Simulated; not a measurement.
AlMe3 (C₃H₉Al). The state is a singlet with charge 0. Geometry PBE-D4/def2-SVP, basis def2-TZVP.

```xyz
13

Al    0.000   -0.009    0.002
C     1.192   -0.243   -1.553
H     2.270   -0.128   -1.315
H     0.947    0.492   -2.351
H     1.054   -1.245   -2.017
C    -1.948   -0.245   -0.203
H    -2.484    0.703    0.025
H    -2.340   -0.992    0.522
H    -2.258   -0.566   -1.219
C     0.756    0.479    1.758
H     0.001    0.556    2.568
H     1.285    1.457    1.701
H     1.524   -0.258    2.082
```

```json
{"run": "A", "HOMO (eV)": "-6.61", "LUMO (eV)": "-1.00"}
{"run": "B", "HOMO (eV)": "-7.02", "LUMO (eV)": "-0.57"}
{"run": "C", "HOMO (eV)": "-7.15", "LUMO (eV)": "-0.77"}
{"run": "D", "HOMO (eV)": "-6.28", "LUMO (eV)": "-1.18"}
{"run": "E", "HOMO (eV)": "-9.79", "LUMO (eV)": "1.13"}
{"run": "F", "HOMO (eV)": "-6.54", "LUMO (eV)": "-0.83"}
```

HSE06 is defined as in plane-wave codes, on full-range PBE exchange.

Q: The runs used B97M-V, HSE06, PBE, r2SCAN, r2SCANh, ωB97M-V. Estimate which is which.

A: A B97M-V (0 % exact exchange); B r2SCANh (10 % exact exchange); C HSE06 (range-separated); D PBE (0 % exact exchange); E ωB97M-V (range-separated); F r2SCAN (0 % exact exchange). Exact exchange lowers occupied and raises empty levels; among semilocal functionals meta-GGAs tend to open the gap a little, and such runs are hard to tell apart. The gap grows from 5.10 eV (PBE) to 10.92 eV (ωB97M-V).

Run times: 6 timed runs behind this (inputs of 13 atoms) needed 1.5 to 6.5 s of wall time each (median 3.5 s), on 4 threads of Arm Neoverse V1. Among them: PBE-D4/def2-TZVP single point, 1.5 s; B97M-V/def2-TZVP single point, 6.5 s; wB97M-V/def2-TZVP single point, 6.5 s. The times give a sense of scale, and aren't a controlled comparison. The hosts were shared, so the times are rough. The program was a development build.
